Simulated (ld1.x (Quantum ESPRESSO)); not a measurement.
## americium TM: all-electron and pseudo phase curves

ld1.x (Quantum ESPRESSO) 7.5 input, shortened:

```
&input
   title='Am', zed=95., rel=1, dft='PZ', iswitch=3,
   config='[Rn] 5f6 6d0 7s0 7p0'
 /
 &inputp
   pseudotype=2, tm=.true., lloc=-2, rcloc=1.35,
   nlcc=.true., rcore=0.78
 /
4
7S  1  0   0.00   0.00  2.70  2.70  0.0
7P  2  1   0.00   0.00  3.40  3.40  0.0
6D  3  2   0.00   0.00  2.90  2.90  0.0
5F  4  3   6.00   0.00  1.65  1.65  0.0
 &test
   configts(1)='5f6 6d0 7s0 7p0'
 /
```

The phase is arctan(r·u′/u) with u = r·R(r), unwrapped; energies in Ry, scanned from -4 to 5 Ry. A pole is an energy at which the radial function vanishes at the test radius. The pseudo phase is shifted by a multiple of π to meet the all-electron one at the reference energy, and phase errors are pseudo minus all-electron; the curves can meet again beyond the range given. Levels narrower than the energy grid can be missing from the lists of poles.

**Question.** For each channel, where are the poles, and over which energies does the pseudopotential scatter like the atom?

**Answer.**

```csv
channel,radius (bohr),reference energy (Ry),"poles, all-electron","poles, pseudo",unbroken range about the reference energy with phases within 0.05 rad,phase error 1 Ry above the reference energy (rad)
s,3.68,-1.69,"-0.92, 3.95","-1.36, -0.76, 4.15",below -1.4,-3.110
p,3.68,-1.20,"-3.57, 0.29","-0.34, 1.43",-3.4 to -0.7,-0.210
d,3.68,-1.70,"-1.45, 2.18","-1.45, 1.67, 4.64",below -0.3,-0.008
f,3.68,-2.19,"-2.17, 0.76, 4.96","-2.17, 0.78",below 2.2,+0.001
```

Note: ghost states, extra bound levels that the all-electron valence spectrum of the same l lacks: s at -154.7 eV, p at -97.5 eV, s at -18.0 eV. A true bound ghost makes a file unfit for plane-wave use.

Phases in the d channel:

```csv
E (Ry),all-electron,pseudo
-4.00,1.397,1.397
-3.76,1.388,1.387
-3.52,1.376,1.376
-3.28,1.361,1.361
-3.04,1.342,1.342
-2.80,1.316,1.316
-2.56,1.276,1.275
-2.32,1.203,1.202
-2.08,1.009,1.008
-1.84,-0.254,-0.256
-1.60,-1.428,-1.428
-1.36,-1.622,-1.623
-1.12,-1.712,-1.714
-0.88,-1.784,-1.788
-0.64,-1.864,-1.874
-0.40,-1.982,-2.006
-0.16,-2.204,-2.281
0.08,-2.749,-3.020
0.32,-3.698,-3.961
0.56,-4.210,-4.340
0.80,-4.418,-4.498
1.04,-4.524,-4.586
1.28,-4.588,-4.644
1.52,-4.633,-4.688
1.76,-4.667,-4.726
2.00,-4.694,-4.764
2.24,-4.718,-4.809
2.48,-4.740,-4.873
2.72,-4.761,-4.994
2.96,-4.784,-5.409
3.20,-4.808,-7.063
3.44,-4.838,-7.569
3.68,-4.875,-7.700
3.92,-4.928,-7.763
4.16,-5.013,-7.802
4.40,-5.180,-7.830
4.64,-5.622,-7.854
4.88,-6.690,-7.875
```

The phases are scanned on a grid, which can step over a narrow ghost, so a range of agreement may be shorter than given.

The run behind this took 3.3 s (wall time) on one thread (processor not recorded).
